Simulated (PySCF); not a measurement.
Al(Cl)2(Me)(OMe2) (C3H9AlCl2O), SMILES COC.[CH3][Al]([Cl])[Cl] (of its parts, which are bonded in the computed structure), neutral, multiplicity 1.

Geometry: PBE-D3(BJ)/def2-SVP.

Level of theory: IEF-PCM-PBE0/def2-SVP in PySCF 2.14.0.

The values are the electrostatic part of the solvation free energy, E(continuum) − E(gas) at the gas-phase geometry, in a cavity of scaled van der Waals radii (PySCF's table); cavitation and dispersion terms are not included. A continuum can't describe solvent molecules that bind to the metal. In vacuum the orbital gap is 8.51 eV. The dipole moment in vacuum is 6.26 D.

Computed values in water (ε = 78.36), tetrahydrofuran (ε = 7.43), ethanol (ε = 24.85):
```csv
solvent,ε,ΔG(elec) (kcal/mol),dipole (D),gap (eV)
water,78.36,-8.8,7.59,8.94
tetrahydrofuran,7.43,-7.3,7.34,8.93
ethanol,24.85,-8.5,7.53,8.94
```
